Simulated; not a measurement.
Reaction (redistribution): `[CH3][Zn][F]` + `C[CH](C)[InH2]` → `C[CH](C)[Zn][F]` + `[CH3][InH2]`

Calculated with an electronic-structure code (gas phase, PBE0-D4/def2-TZVP geometries, no zero-point term in ΔE). CCSD(T)/CBS is the MP2 limit (def2-TZVPP, def2-QZVPP) plus CCSD(T) − MP2 in def2-TZVPP, frozen cores. Functionals use def2-TZVPP. HSE06 is defined as in plane-wave codes. def2 core potentials past Kr. For In outer-core shells are correlated without core-valence functions, which leaves a few kJ/mol of doubt a bond. Scalar relativity is left out up to krypton. Each species was taken in one conformer, which may not be the lowest.

`[CH3][Zn][F]`:

```xyz
6

C     0.191   -0.712    0.067
Zn   -0.302    1.128   -0.105
F    -0.755    2.816   -0.263
H    -0.686   -1.320    0.296
H     0.632   -1.075   -0.863
H     0.920   -0.836    0.869
```

`C[CH](C)[InH2]`:

```xyz
13

C    -1.212    0.223   -0.830
C    -0.034   -0.456   -0.144
C    -0.244   -0.522    1.363
In    1.829    0.580   -0.602
H    -2.154   -0.284   -0.584
H    -1.320    1.265   -0.511
H    -1.123    0.222   -1.921
H     0.063   -1.475   -0.532
H    -0.300    0.477    1.809
H     0.554   -1.068    1.876
H    -1.187   -1.030    1.605
H     3.195   -0.196   -1.332
H     1.932    2.265   -0.196
```

`C[CH](C)[Zn][F]`:

```xyz
12

C     0.426   -1.316   -0.167
C     0.223    0.189   -0.310
C    -1.255    0.557   -0.237
Zn    1.289    1.193    0.966
F     2.255    2.103    2.119
H     1.472   -1.612   -0.283
H     0.085   -1.683    0.805
H    -0.152   -1.854   -0.930
H     0.605    0.495   -1.291
H    -1.431    1.622   -0.403
H    -1.693    0.298    0.731
H    -1.823    0.009   -0.999
```

`[CH3][InH2]`:

Cartesian coordinates in Å:
```
C -0.036 -1.006 0.073
In 0.046 1.141 -0.062
H -0.470 -1.331 1.019
H -0.656 -1.393 -0.740
H 0.960 -1.438 -0.037
H -0.922 2.131 0.976
H 1.078 1.895 -1.229
```

Q: Is it downhill or uphill in electronic energy at CCSD(T)/CBS, and by how much? (Best estimate.)

A: The calculation gave: Uphill: ΔE = +0.09 eV.

Q: What do these levels give: LDA (SPW92), PBE-D4, BLYP-D4, CAM-B3LYP-D4, PBE0, HSE06, RPA@PBE/def2-TZVPP, MP2/def2-SVP, HF/def2-TZVPP, CCSD(T)/def2-TZVPP, MP2/def2-QZVPP, CCSD/CBS(def2)? (Estimate.)

A: Computed: LDA (SPW92) 0.03, PBE-D4 0.03, BLYP-D4 0.03, CAM-B3LYP-D4 0.03, PBE0 0.02, HSE06 0.02, RPA@PBE/def2-TZVPP 0.04, MP2/def2-SVP 0.00, HF/def2-TZVPP 0.02, CCSD(T)/def2-TZVPP 0.05, MP2/def2-QZVPP 0.08, CCSD/CBS(def2) 0.09 eV.

Largest T1 diagnostic among the species: 0.016.

In def2-TZVPP, CCSD(T) changes the Hartree–Fock value by +0.03 eV (the triples alone add +0.00 eV) and MP2 changes it by +0.05 eV. Leaving LDA and LC-ωPBE aside and taking each functional with its dispersion term where it has one, the values, not all of them listed here, spread over 0.02 eV, from B97M-V to BHLYP-D4.

Wall times of runs on species here (6 to 13 atoms): BLYP-D4/def2-TZVPP single point (4 runs), 0.65 to 5.5 s each on 2 to 8 threads; LC-wPBE/def2-TZVPP single point (4 runs), 1.1 to 8 s each on 2 to 8 threads; CAM-B3LYP-D4/def2-TZVPP single point (4 runs), 1.1 to 10 s each on 2 to 8 threads; CCSD(T)/def2-SVP single point (2 runs), 2.3 to 16 s each on 2 threads; PBE0-D4/def2-TZVP relaxation (4 runs), 5.5 to 79 s each on 2 to 8 threads; PBE0-D4/def2-TZVP vibrational analysis (4 runs), 15 s to 10 min each on 2 to 8 threads. They ran on Arm Neoverse V1 or Intel Xeon 6975P-C (where recorded). Some hosts were shared with other jobs. The program was a development build.
